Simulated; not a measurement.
PBE against PBE0 for RuH4. Each level is taken at its own relaxed geometries (where no basis is named, def2-TZVP with def2 ECPs; correlated levels with the program's default frozen cores; DFT functionals carry a dispersion term only where D3 is named).

The structure compared is the lowest at PBE0 among those that both levels reach and that pass the checks made (modes over 15 cm⁻¹, clear bonding, no singlet with degenerate open orbitals and, where defined, T1 under 0.022 for singlets or 0.03 for open shells and <S²> within 0.1 of the pure value). Its geometry at PBE:

```xyz
5

Ru     0.0058    -0.0273    -0.7569
H      1.2174     0.0135     0.1986
H     -0.0076     1.2250     0.1454
H     -1.2205     0.0006     0.1802
H      0.0048    -1.2119     0.2327
```
Charge 0, spin multiplicity 1.

| quantity | PBE | r2SCANh | B3LYP (VWN5) | PBE0 | CAM-B3LYP | MP2 |
|---|---|---|---|---|---|---|
| quintet above singlet (kcal/mol) | 56.8 | - | 51.5 | (withheld) | 48.7 | - |
| mean Ru–H bond of the singlet (Å) | 1.544 | 1.528 | 1.542 | (withheld) | 1.535 | 1.513 |
| highest mode of the singlet (cm⁻¹) | 2234 | 2322 | 2255 | (withheld) | 2305 | 2484 |
| harmonic zero-point energy of the singlet (kcal/mol) | 18.06 | 18.74 | 18.19 | (withheld) | 18.42 | 20.13 |

Q: Estimate the withheld PBE0 values from the levels shown.

A: 
- quintet above singlet (kcal/mol), PBE0: 50.5
- mean Ru–H bond of the singlet (Å), PBE0: 1.530
- highest mode of the singlet (cm⁻¹), PBE0: 2310
- harmonic zero-point energy of the singlet (kcal/mol), PBE0: 18.48

PBE − PBE0: quintet above singlet (kcal/mol) +6.4; mean Ru–H bond of the singlet (Å) +0.013; highest mode of the singlet (cm⁻¹) -76; harmonic zero-point energy of the singlet (kcal/mol) -0.41.

A dash: that level gave no like point that passes the checks.

Energy differences are electronic, without zero-point terms. Open shells are unrestricted. Singlets are restricted at MP2. Singlets are unrestricted at PBE, B3LYP (VWN5), PBE0, CAM-B3LYP, r2SCANh. MP2 started from a stationary point reached with r2SCANh/def2-TZVP with def2 ECPs. Only some starts were tried; other isomers or loose complexes may lie lower. Multiplicity 3 is left out (borderline bonding at PBE0). Modes are matched by rank, not by symmetry. The multiplicity alone is fixed; the levels may sit in different spatial states. CCSD(T) was run as well, but none of its ends passes the checks.

PBE0 is itself an approximate functional, so these are differences between two approximations. Differences are taken before rounding.
Like structures have the same bonds, angles within 12° and torsions within 30°; open shells and d-metal species must also agree within 0.045 Å and 12 % in the top mode, and such a diatomic may not be both longer by over 0.015 Å and stiffer by over 3 % at one level, to screen out the grossest mismatches of electronic state.
Spin–orbit coupling is left out, which matters for heavy atoms.
Bonds are judged by distance (1.2 times the sum of covalent radii, 1.32 for bridging hydrogen, 1.5 where pieces are held stiffly; atoms across a flat four-ring of two O, N, S or halogen bridges, and doubly bridged s-block atoms, are not joined).
